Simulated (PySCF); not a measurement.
Electron correlation in Tl(2+) (thallium, charge +2)

[Xe] 4f14 5d9 6s1 6p1, one real determinant (an excited configuration). All numbers are calculated (PySCF 2.14, scalar relativity by spin-free X2C-1e, in ANO-RCC-VTZP). Frozen: [Kr] 4d10 4f14; 19 electrons correlated.

```json
{"level": "CCSD", "correlation energy (mhartree)": "-505.72"}
{"level": "(T)", "correlation energy (mhartree)": "-11.42"}
{"level": "CCSD(T)", "correlation energy (mhartree)": "-517.14"}
```

Diagnostics: T1 = 0.0060, D1 = 0.0253, largest double amplitude 0.037.

The real determinant used has ⟨L²⟩ near 8 against 12 for a pure F term, so it mixes terms. Spin-orbit coupling, absent here, splits the open shell strongly.

Cost of the coupled-cluster step: 38 s of wall time on 1 thread of Neoverse-V2 (shared host), for 19 correlated electrons.

The reference is one real determinant that mixes LS terms of this configuration.
